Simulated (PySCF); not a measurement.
**Ti2H3Cl3O4**

The system: Ti2H3Cl3O4, a molecule; neutral, singlet. The structure, one conformer, was relaxed in the gas phase by PBE0-D3(BJ)/def2-SVP. No frequency run checks that it is a minimum.

SMILES: [OH][Ti]([OH])([OH])[O][Ti]([Cl])([Cl])[Cl]

Coordinates in Å:
```
O1     -1.169   -1.425    0.418
Ti2    -0.206   -0.107    1.085
O3     -1.103    0.819    2.289
O4      1.304   -0.727    1.747
O5      0.180    0.998   -0.369
Ti6     0.459    0.702   -2.032
Cl7     1.751   -1.068   -2.118
Cl8    -1.470    0.285   -2.980
Cl9     1.440    2.429   -2.935
H10    -2.093   -1.576    0.199
H11    -0.925    1.118    3.187
H12     1.869   -1.475    1.525
```

Shieldings: GIAO PBE0/pcSseg-1. Shifts are against computed references at the same level: H TMS (σ 31.27 ppm). Core levels by delta-SCF with SCAN, pcX-2 on the ionised atom and pcseg-1 elsewhere, spin-free X2C (2p3/2 is the spin-free 2p value less a third of a first-order spin-orbit splitting); from the vacuum level, for chosen atoms.

Problem. Give the NMR and core-level values of the distinct atoms.

Solution. 
```csv
atoms,bonded to,σ (ppm),δ (ppm),core level (eV)
O1,1 Ti + 1 H,-28.0,-,1s 538.40
Ti2,4 O,-111.0,-,-
O3,1 Ti + 1 H,-29.9,-,1s 538.40
O4,1 Ti + 1 H,-43.3,-,1s 538.43
O5,2 Ti,-461.2,-,1s 537.49
Ti6,3 Cl + 1 O,-668.3,-,-
Cl7,1 Ti,242.0,-,2p3/2 205.46
Cl8,1 Ti,216.6,-,-
Cl9,1 Ti,167.3,-,-
H10,1 O,23.76,7.51,-
H11,1 O,23.66,7.61,-
H12,1 O,23.10,8.17,-
```

Values are those of this one static structure; atoms that internal rotation interchanges would show their mean in an NMR spectrum.

Problem. Which of O1, O3, O4, O5 holds its core electrons tightest, and by how much against the loosest?

Solution. O4 (bonded to 1 Ti + 1 H), by 0.94 eV over O5 (bonded to 2 Ti).

Problem. By CAM-B3LYP/def2-SVPD (TDDFT singlets, Tamm-Dancoff triplets, ionisation by delta-SCF), where does absorption start, and what does vertical ionisation take?

Solution. The lowest singlet lies at 4.68 eV (f 0.002), the strongest of the first 6 at 4.99 eV (f 0.028), the lowest triplet at 4.41 eV; vertical ionisation takes 11.14 eV.

Timing: 3 timed runs behind this (inputs of 12 atoms) took 91 s to 13 min of wall time each, on one thread of Arm Neoverse V2. Among them: PBE0/pcSseg-1 NMR shielding, 92 s; TDDFT CAM-B3LYP/def2-SVPD, 13 min. Each time covers all that its run computed. The hosts were shared, so the times are rough.
